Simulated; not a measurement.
Question: Charge is removed step by step from the 5p3/2 level of Au, starting from [Kr] 4d10 4f14 5s2 5p(1/2: 2, 3/2: 4) 5d10 6s1. Level of theory: Dirac Kohn-Sham, PBE, spin-unpolarised, spherical densities, finite nucleus; Fermi nuclear charge, rms radius 5.4371 fm (a radial shooting solver on a logarithmic mesh with Libxc functionals). At the starting occupation the eigenvalue is -55.351 eV. Estimate the energy to remove one whole electron from this level, the eigenvalue at the end, and how far E(n) bends from a straight line.

Answer: Delta-SCF 61.647 eV; final eigenvalue -68.314 eV; the deviation from the straight line is -1.623 eV at 0.5 electron removed, the largest on the grid computed. Slater's transition state (half an electron removed) gives 61.554 eV. Integrating minus the eigenvalue over the occupation (Janak's theorem) gives 61.647 eV. The mean slope of the eigenvalue, de/dn, is 13.0 eV per electron.

Run times: 9 timed runs behind this needed 0.17 to 0.18 s of wall time each (median 0.18 s), on one thread (processor not recorded).
